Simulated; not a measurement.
Reactions of C$_{2}$HF$_{3}$Sn (`C#[C][Sn]([F])([F])[F]`).

Program: an electronic-structure code. Geometries: PBE0-D4/def2-TZVP. ΔE: electronic, gas phase. CBS: MP2 limit from def2 TZ/QZ plus the TZ coupled-cluster correction, frozen cores. This one scheme is used for every species. Functionals use def2-TZVPP. B3LYP here is the variant with VWN-RPA as its local correlation; programs differ in this. def2 core potentials past Kr. For Br, Ge, Sn outer-core shells are correlated without core-valence functions, which leaves a few kJ/mol of doubt a bond. Scalar relativity is left out up to krypton. One conformer a species, not always the lowest.

| reaction | CCSD(T)/CBS(def2) (eV) |
| --- | --- |
| `C#[C][Sn]([F])([F])[F]` + `C=[CH][Ge]([F])([F])[F]` → `C=[CH][Sn]([F])([F])[F]` + `C#[C][Ge]([F])([F])[F]` | 0.02 |
| `C#[C][Sn]([F])([F])[F]` + `CC(O)F` → `C#COC(C)F` + `[F][SnH]([F])[F]` | ? |
| `C#[C][Sn]([F])([F])[F]` + GeH₄ → `[F][Sn]([F])([F])[GeH3]` + `C#C` | ? |
| `C#[C][Sn]([F])([F])[F]` + `NCN` → `C#CNCN` + `[F][SnH]([F])[F]` | ? |
| `C#[C][Sn]([F])([F])[F]` + `NBF` → `[NH2][Sn]([F])([F])[F]` + `C#CBF` | 0.95 |
| `C#[C][Sn]([F])([F])[F]` + `CO[SiH](C)Cl` → `[CH3][Sn]([F])([F])[F]` + `C#C[SiH](Cl)OC` | -0.37 |
| `C#[C][Sn]([F])([F])[F]` + `O[SiH3]` → `[F][Sn]([F])([F])[O][SiH3]` + `C#C` | -0.17 |
| `C#[C][Sn]([F])([F])[F]` + H–F → `[F][Sn]([F])([F])[F]` + `C#C` | -0.12 |
| `C#[C][Sn]([F])([F])[F]` + `FB(F)Br` → `[F][Sn]([F])([F])[Br]` + `C#CB(F)F` | -0.55 |

Q: Fill in the missing values. (An estimate is asked.)

A: The calculation gave: `C#[C][Sn]([F])([F])[F]` + `CC(O)F` → `C#COC(C)F` + `[F][SnH]([F])[F]`: +1.23 eV; `C#[C][Sn]([F])([F])[F]` + GeH₄ → `[F][Sn]([F])([F])[GeH3]` + `C#C`: -0.61 eV; `C#[C][Sn]([F])([F])[F]` + `NCN` → `C#CNCN` + `[F][SnH]([F])[F]`: +0.61 eV.

Largest T1 diagnostic: 0.015, for `[F][Sn]([F])([F])[F]`.

Wall times of runs on species here (2 to 12 atoms): PBE0-D4/def2-TZVPP single point (25 runs), 0.15 to 14 s each on 2 to 8 threads, plus one NVIDIA H100 GPU for one of the runs; CCSD(T)/def2-TZVPP single point (25 runs), 0.25 s to 6.7 min each on 2 to 8 threads, plus one NVIDIA H100 GPU for one of the runs. They ran on various AMD EPYC, Arm Neoverse and Intel Xeon processors (where recorded). Some hosts and some GPUs were shared with other jobs. The program was a development build.
